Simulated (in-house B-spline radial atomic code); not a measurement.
Inner levels of moscovium as electrons are removed. A shift is the extra binding of the orbital against the neutral atom ([Rn] 5f14 6d10 7s2 7p3). Computed with an all-electron radial atomic-structure program (B-spline basis): non-relativistic Hartree-Fock, average of the configuration, point nuclei.

For ions that NIST doesn't list, the configuration is carried over from the isoelectronic series.

This level leaves out relativity, spin-orbit splitting included, which matters for heavy ions.

```tsv
ion	configuration	shift of 3d (eV)	shift of 4p (eV)	shift of 2s (eV)	radius of 3d (bohr)	radius of 4p (bohr)	radius of 2s (bohr)	Σ<r²> (bohr²)	change of density at nucleus (bohr⁻³)
Mc14+	[Rn] 5f14 6d1	231.64	229.35	233.18	0.10828	0.27014	0.054498	26.718	56.65
Mc15+	[Rn] 5f14	255.27	252.56	257.09	0.10828	0.27012	0.054498	24.918	74.06
Mc16+	[Rn] 5f13	?	?	?	?	?	?	?	?
Mc17+	[Rn] 5f12	332.96	327.66	334.49	0.10827	0.26995	0.054498	23.12	167.37
Mc18+	[Rn] 5f11	?	?	?	?	?	?	?	?
Mc19+	[Rn] 5f10	414.43	406	415.72	0.10826	0.26975	0.054499	21.486	265.91
Mc20+	[Rn] 5f9	?	?	?	?	?	?	?	?
Mc21+	[Rn] 5f8	499.57	487.48	500.7	0.10825	0.26952	0.0545	19.989	369.67
Mc22+	[Rn] 5f7	543.49	529.36	544.57	0.10824	0.2694	0.054501	19.285	423.5
Mc23+	[Rn] 5f6	588.3	571.99	589.34	0.10824	0.26927	0.054501	18.609	478.62
Mc24+	[Rn] 5f5	633.99	615.36	635.02	0.10823	0.26913	0.054502	17.958	535.07
```

(1) Fill in the row of Mc16+.

(2) Fill in the row of Mc18+.

(3) Fill in the row of Mc20+.

## Answers

(1) shift of 3d (eV): 293.64; shift of 4p (eV): 289.7; shift of 2s (eV): 295.31; radius of 3d (bohr): 0.10828; radius of 4p (bohr): 0.27004; radius of 2s (bohr): 0.054498; Σ<r²> (bohr²): 23.997; change of density at nucleus (bohr⁻³): 120.07.

(2) shift of 3d (eV): 373.23; shift of 4p (eV): 366.43; shift of 2s (eV): 374.64; radius of 3d (bohr): 0.10827; radius of 4p (bohr): 0.26985; radius of 2s (bohr): 0.054499; Σ<r²> (bohr²): 22.284; change of density at nucleus (bohr⁻³): 215.98.

(3) shift of 3d (eV): 456.54; shift of 4p (eV): 446.36; shift of 2s (eV): 457.75; radius of 3d (bohr): 0.10826; radius of 4p (bohr): 0.26964; radius of 2s (bohr): 0.0545; Σ<r²> (bohr²): 20.722; change of density at nucleus (bohr⁻³): 317.14.

Run times: 12 timed runs behind this took 0.08 to 0.16 s of wall time each (median 0.14 s), on one thread (processor not recorded).
